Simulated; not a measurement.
Basis sets compared for C12H16Hf6O32 (started as a model of: Hf6O4(OH)4(O2CH)12). Charge 0, multiplicity 1. Geometry r2SCAN-D4/def2-SVP. The program on 11 threads of AMD EPYC 7R13 on a shared host and a whole NVIDIA H100 80GB HBM3; times are rough, and most runs start from earlier orbitals.

```xyz
66

Hf   -1.145   -0.486   -2.173
Hf    1.145    0.486    2.173
Hf   -1.166    2.212    0.120
Hf    1.166   -2.212   -0.120
Hf    1.897    1.067   -1.238
Hf   -1.896   -1.067    1.238
O    -0.233    1.569   -1.848
O    -1.748    0.274   -0.339
O     0.797   -0.677   -1.467
O    -1.053   -2.115   -0.593
O     0.779    1.564    0.439
O    -1.077    0.916    1.983
O     2.363   -0.370    0.458
O     0.172   -1.161    1.367
O    -2.584    1.015   -2.961
O    -2.598    2.735   -1.499
C    -3.003    2.119   -2.521
O    -0.667   -2.394   -3.209
O     0.806   -3.494   -1.901
C     0.121   -3.341   -2.947
O    -0.113    0.092   -4.056
O     1.825    1.082   -3.460
C     1.004    0.622   -4.298
O    -3.138   -1.470   -2.113
O    -3.617   -1.841    0.060
C    -3.886   -1.844   -1.171
O     0.759    2.446    3.149
O    -0.714    3.546    1.841
C     0.068    3.448    2.824
O     2.492   -1.067    3.021
O     2.505   -2.787    1.560
C     2.814   -2.226    2.645
O     3.081    1.578    2.119
O     3.560    1.949   -0.054
C     3.769    2.064    1.183
O     0.170   -0.200    4.050
O    -1.769   -1.189    3.454
C    -0.888   -0.842    4.286
O    -0.144    3.987   -0.745
O     1.808    3.258   -1.610
C     0.976    4.151   -1.298
O    -3.167    2.294    1.086
O    -3.633    0.204    1.798
C    -3.912    1.417    1.600
O     3.112   -2.317   -1.192
O     3.577   -0.227   -1.905
C     3.797   -1.465   -1.818
O     0.200   -3.964    0.851
O    -1.752   -3.234    1.716
C    -0.862   -4.103    1.515
H    -0.325    2.192   -2.581
H    -1.471   -2.954   -0.828
H    -1.505    1.279    2.770
H     3.301   -0.517    0.639
H    -3.812    2.610   -3.106
H     0.215   -4.135   -3.720
H     1.292    0.702   -5.369
H    -4.889   -2.228   -1.457
H     0.148    4.340    3.483
H     3.449   -2.814    3.343
H     4.666    2.650    1.480
H    -1.069   -1.125    5.346
H     1.256    5.197   -1.548
H    -4.921    1.752    1.925
H     4.701   -1.845   -2.342
H    -1.037   -5.105    1.963
```

In the def2 sets Hf takes a core potential; there is no spin–orbit coupling. Single mean-field runs in def2-SVP, def2-TZVP are fitted with def2-universal-jkfit.

Binding counts from free atoms (Hf triplet, O triplet, C triplet, H doublet) in the same basis, without a counterpoise term.

```tsv
level	functions	energy (Eh)	HOMO (eV)	LUMO (eV)	binding per atom (eV)	wall time
PBE-D4/def2-SVP	888	-3159.5875	-6.49	-2.40	5.82	7.5 s
PBE0-D4/def2-SVP	888	-3159.3179	-8.02	-1.36	5.59	9 s
```

Problem. Estimate the rows for PBE-D4/def2-TZVP, PBE0-D4/def2-TZVP.

Solution. 
```csv
level,functions,energy (Eh),HOMO (eV),LUMO (eV),binding per atom (eV),wall time
PBE-D4/def2-TZVP,1700,-3162.8791,-6.44,-2.39,5.69,13 s
PBE0-D4/def2-TZVP,1700,-3162.6167,-7.92,-1.34,5.48,17 s
```
